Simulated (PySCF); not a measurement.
Identify the unknown among the candidates.

All candidates are C6H9Cl.

- UV, strongest line: among the 6 lowest singlet transitions: S4 at 7.01 eV (177 nm, f = 0.142) [TDDFT PBE0/def2-SVPD]
- Dipole: 1.51 D [PBE0/def2-SVPD]
- 1H NMR: chemical shifts (computed TMS as zero) by class: 6.39 (1 H), 5.47 (1 H), 5.34 (1 H), 5.30 (1 H), 5.25 (1 H), 2.95 (1 H), 1.26 (3 H) ppm [GIAO PBE0/pcSseg-1]
- NMR, other nuclei: isotropic shieldings of nuclei other than C and H, by class: 744 (1 Cl) ppm [GIAO PBE0/pcSseg-1]
- 13C NMR: chemical shifts (computed TMS as zero) by class: 160.9 (1 C), 150.2 (1 C), 120.4 (1 C), 116.6 (1 C), 54.6 (1 C), 22.6 (1 C) ppm [GIAO PBE0/pcSseg-1]
- UV, first state: lowest singlet excitation: 6.25 eV (198 nm, f = 0.120) [TDDFT PBE0/def2-SVPD]
- Rotational structure: rotational constants A, B, C: 2.877, 1.465, 1.415 GHz [GFN2-xTB]
- Polarisability: 86.6 au [PBE0/def2-SVPD]

The electronic properties come from PySCF, for the isolated species, density fitting. Levels stand in brackets. One conformer (not necessarily the lowest) at the GFN2-xTB geometry, without solvent, vibrations or thermal averaging. NMR values are class means; diastereotopic atoms form classes of their own.

Question: Which candidate is it?
A. `C[C@]12C[C@](Cl)(C1)C2`
B. `ClCC[C@@H]1[C@H]2C[C@@H]12`
C. `C=C[C@@H](C)C(=C)Cl`
D. `CC1=CC[C@@H](Cl)C1`
E. `CCC1=C[C@H](Cl)C1`

Answer: C. It is `C=C[C@@H](C)C(=C)Cl`. Numbering: `[CH2:1]=[CH:2][C@@H:3]([CH3:4])[C:5](=[CH2:6])[Cl:7]`. Its formula, C6H9Cl, gives 2 degrees of unsaturation: 0 rings and 2 π bonds in the structure found. 6 carbons fall into 6 classes; from least to most shielded: vinylic C–Cl carbon [C5] (160.9 ppm), alkene CH carbon [C2] (150.2 ppm), terminal =CH2 carbon [C1] (120.4 ppm), terminal =CH2 carbon [C6] (116.6 ppm), allylic carbon [C3] (54.6 ppm), methyl carbon [C4] (22.6 ppm). Hydrogen classes from least to most shielded: 1 H on an alkene CH carbon, C2 (6.39 ppm), 1 H on a terminal =CH2 carbon, C6 (5.47 ppm), 1 H on a terminal =CH2 carbon, C1 (5.34 ppm), 1 H on a terminal =CH2 carbon, C6 (5.30 ppm), 1 H on a terminal =CH2 carbon, C1 (5.25 ppm), 1 H on an allylic carbon, C3 (2.95 ppm), 3 H on a methyl carbon, C4 (1.26 ppm, a mean of values up to 0.7 ppm apart in this geometry). The other shieldings belong to: 744 ppm, vinyl chlorine [Cl7]. S1 is mainly HOMO→LUMO (weight 0.88); the largest Löwdin shares of the orbital it empties are 0.32 on a terminal =CH2 carbon, 0.26 on the vinylic C–Cl carbon and 0.25 on the vinyl chlorine, of the orbital it fills 0.22 on the vinylic C–Cl carbon, 0.22 on a terminal =CH2 carbon, 0.13 on a terminal =CH2 carbon and 0.12 on the alkene CH carbon. The optimised geometry has point group C1 and is an asymmetric top.

The others, at the same levels:
- `CCC1=C[C@H](Cl)C1` fails: its computed 13C shifts are 163.1 (1 C), 139.1 (1 C), 56.9 (1 C), 45.1 (1 C), 28.8 (1 C), 14.7 (1 C) ppm, 1H shifts are 6.02 (1 H), 4.67 (1 H), 2.89 (1 H), 2.67 (1 H), 2.34 (1 H), 2.04 (1 H), 1.14 (3 H) ppm and lowest singlet excitation is 6.47 eV (192 nm, f = 0.163) (against 6.25 eV).
- `ClCC[C@@H]1[C@H]2C[C@@H]12` fails: it has 5 carbon classes against 6; its computed 13C shifts are 50.1 (1 C), 41.7 (1 C), 39.5 (1 C), 27.4 (1 C), 4.6 (2 C) ppm, 1H shifts are 3.50 (2 H), 1.69 (2 H), 1.64 (2 H), 1.16 (1 H), 0.28 (1 H), 0.19 (1 H) ppm and rotational constant A is 10.194 GHz (against 2.877 GHz).
- `CC1=CC[C@@H](Cl)C1` fails: its computed 13C shifts are 145.8 (1 C), 129.2 (1 C), 63.2 (1 C), 53.6 (1 C), 50.2 (1 C), 19.3 (1 C) ppm, 1H shifts are 5.57 (1 H), 4.41 (1 H), 3.09 (1 H), 2.94 (1 H), 2.75 (1 H), 2.50 (1 H), 1.94 (3 H) ppm and lowest singlet excitation is 6.40 eV (194 nm, f = 0.003) (against 6.25 eV).
- `C[C@]12C[C@](Cl)(C1)C2` fails: it has 4 carbon classes against 6; its computed 13C shifts are 60.3 (3 C), 51.8 (1 C), 33.5 (1 C), 18.5 (1 C) ppm, 1H shifts are 1.71 (6 H), 1.36 (3 H) ppm and rotational constant A is 6.053 GHz (against 2.877 GHz).

Each candidate is one conformer, not necessarily the lowest. The conformers computed, where there is a choice (atom-mapped SMILES and torsion angles):
- `[CH2:1]=[CH:2][C@@H:3]([CH3:4])[C:5](=[CH2:6])[Cl:7]`: C1–C2–C3–C4 120°, C2–C3–C5–C6 116°
- `[CH3:1][CH2:2][C:3]1=[CH:4][C@H:5]([Cl:6])[CH2:7]1`: C1–C2–C3–C4 120°
- `[Cl:1][CH2:2][CH2:3][C@@H:4]1[C@H:5]2[CH2:6][C@@H:7]12`: Cl1–C2–C3–C4 180°, C2–C3–C4–C5 -84°

The conformers of `CC1=CC[C@@H](Cl)C1` aren't listed.

Timing: 9 timed runs behind this (inputs of 16 atoms) took 15 to 65 s of wall time each (median 24 s), on one thread of various AMD EPYC, Arm Neoverse and Intel Xeon processors (where recorded). Of these: PBE0/pcSseg-1 NMR shielding (5 runs), 15 to 38 s each; TDDFT PBE0/def2-SVPD (3 runs), 21 to 35 s each. Each time covers all that its run computed. Some hosts were shared with other jobs.
